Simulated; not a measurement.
Task: These are the eigenvalues of the occupied orbitals of an atom or ion with whole-number occupations (hartree). All-electron calculation, Dirac Kohn-Sham, PBE, spin-unpolarised, spherical densities, point nucleus. Program: a radial shooting solver on a logarithmic mesh with Libxc functionals.

| orbital | eigenvalue |
|---|---|
| 1s1/2 | -3519.114 |
| 2s1/2 | -637.3923 |
| 2p1/2 | -612.8277 |
| 2p3/2 | -517.2512 |
| 3s1/2 | -155.5290 |
| 3p1/2 | -144.4332 |
| 3p3/2 | -122.8864 |
| 3d3/2 | -104.8834 |
| 3d5/2 | -100.3544 |
| 4s1/2 | -36.66982 |
| 4p1/2 | -31.80612 |
| 4p3/2 | -26.42535 |
| 4d3/2 | -18.56004 |
| 4d5/2 | -17.55707 |
| 4f5/2 | -7.30900 |
| 4f7/2 | -7.07037 |
| 5s1/2 | -6.88530 |
| 5p1/2 | -5.14964 |
| 5p3/2 | -4.05350 |
| 5d3/2 | -1.58811 |
| 5d5/2 | -1.44357 |
| 6s1/2 | -0.74081 |
| 6p1/2 | -0.35182 |
| 6p3/2 | -0.23751 |

Which element is it, and in what charge state? The configuration may be excited. Open shells, if any, fill j = l - 1/2 first.

Result: Z = 85, astatine, charge 0: At in [Xe] 4f14 5d10 6s1 6p6. The list shows which subshells hold electrons but not how many an open one holds; the 1s level, -3519.1 hartree, gives Z - s = 83.9 by -(Z - s)^2/2, which with screening and relativity narrows Z to a few neighbours, and the depths of the outer levels then fix element, charge and occupations together.

Timing: the run behind this took 0.16 s (wall time) on one thread (processor not recorded).
